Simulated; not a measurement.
`[F][AlH][SbH2]` + `CSCF` → `F[CH2][AlH][F]` + `C[S][SbH2]`  (formal exchange of groups at the Al–Sb bond)

Calculated with an electronic-structure code (gas phase, PBE0-D4/def2-TZVP geometries, no zero-point term in ΔE). CBS: MP2 limit from def2 TZ/QZ plus the TZ coupled-cluster correction, frozen cores. Functionals use def2-TZVPP. B3LYP here is the variant with VWN-RPA as its local correlation; programs differ in this. def2 core potentials past Kr. For Sb outer-core shells are correlated without core-valence functions, which leaves a few kJ/mol of doubt a bond. Each species was taken in one conformer, which may not be the lowest.

`[F][AlH][SbH2]`:

```xyz
6

F     0.953    0.827    1.977
Al    0.282    0.937    0.471
Sb   -1.224   -1.089   -0.289
H     0.563    2.274   -0.327
H    -0.672   -0.835   -1.888
H     0.099   -2.115    0.055
```

`CSCF`:

Cartesian coordinates in Å:
```
C -0.504 1.229 -0.355
S 0.109 -0.262 -1.154
C 0.460 -1.253 0.278
F 1.567 -0.819 0.982
H -1.402 1.020 0.229
H 0.263 1.671 0.278
H -0.756 1.933 -1.148
H 0.652 -2.268 -0.078
H -0.388 -1.250 0.968
```

`F[CH2][AlH][F]`:

Z-matrix (Å, degrees):
```
C
Al 1 1.974
F 1 1.392 2 112.9
H 1 1.099 2 111.0 3 121.4
H 1 1.099 2 111.1 3 -121.4
F 2 1.646 1 119.6 3 0.1
H 2 1.578 1 122.4 3 -180.0
```

`C[S][SbH2]`:

Z-matrix (Å, degrees):
```
C
S 1 1.814
H 1 1.090 2 111.8
H 1 1.090 2 111.8 3 123.7
H 1 1.091 2 106.0 3 -118.1
Sb 2 2.417 1 99.6 3 -61.9
H 6 1.711 2 95.2 1 134.0
H 6 1.710 2 95.1 1 -134.9
```

```json
{"level": "B97M-V", "ΔE (kJ/mol)": "10.2", "difference from CCSD(T)/CBS": "-8.3"}
{"level": "r2SCANh-D4", "ΔE (kJ/mol)": "22.4", "difference from CCSD(T)/CBS": "3.9"}
{"level": "r2SCAN0-D4", "ΔE (kJ/mol)": "24.1", "difference from CCSD(T)/CBS": "5.6"}
{"level": "B2PLYP", "ΔE (kJ/mol)": "16.7", "difference from CCSD(T)/CBS": "-1.8"}
{"level": "r2SCAN", "ΔE (kJ/mol)": "21.5", "difference from CCSD(T)/CBS": "3.0"}
{"level": "PBE0", "ΔE (kJ/mol)": "25.1", "difference from CCSD(T)/CBS": "6.6"}
{"level": "B3LYP", "ΔE (kJ/mol)": "13.8", "difference from CCSD(T)/CBS": "-4.7"}
{"level": "LC-ωPBE", "ΔE (kJ/mol)": "23.0", "difference from CCSD(T)/CBS": "4.5"}
{"level": "HF/def2-QZVPP", "ΔE (kJ/mol)": "14.8", "difference from CCSD(T)/CBS": "-3.7"}
{"level": "MP2/def2-QZVPP", "ΔE (kJ/mol)": "19.3", "difference from CCSD(T)/CBS": "0.8"}
{"level": "CCSD(T)/CBS", "ΔE (kJ/mol)": "18.5", "difference from CCSD(T)/CBS": "0"}
```

(1) What do rigid-rotor, harmonic-oscillator terms from PBE0-D4/def2-TZVP frequencies (298.15 K, 1 bar) make of the CCSD(T)/CBS value? (Best estimate.)

Largest T1 diagnostic among the species: 0.014.

## Answers

(1) Computed: ΔZPE = -3.1 kJ/mol, ΔH = +16.2 kJ/mol, ΔS = 15 J/(mol·K), ΔG = +11.8 kJ/mol. Modes under 50 cm⁻¹ make the entropy rough.

In def2-TZVPP, CCSD(T) changes the Hartree–Fock value by +4.8 kJ/mol (the triples alone add +0.8 kJ/mol) and MP2 changes it by +5.0 kJ/mol. At CCSD(T), def2-SVP lies +9.1 kJ/mol from the extrapolated value and def2-TZVPP +2.9 kJ/mol. From BLYP to BHLYP (50 % exact exchange), in def2-TZVPP and without D4, ΔE moves by +5.7 kJ/mol.

CCSD(T)/CBS has its own doubt, a few kJ/mol and more with outer-core shells, so smaller differences from it don't rank the levels.

Wall-clock times of runs on species here (6 to 9 atoms): LC-wPBE/def2-TZVPP single point (4 runs), 2.4 to 3.7 s each; PBE0-D4/def2-TZVPP single point (4 runs), 2.5 to 6 s each; r2SCANh-D4/def2-TZVPP single point (4 runs), 4.7 to 8.5 s each; B97M-V/def2-TZVPP single point (4 runs), 7 to 14 s each; PBE0-D4/def2-TZVP relaxation (4 runs), 23 to 77 s each; PBE0-D4/def2-TZVP vibrational analysis (4 runs), 79 s to 2.3 min each. They ran on 2 threads of Arm Neoverse V1 or Intel Xeon Platinum 8259CL. The hosts were shared, and the program was a development build.
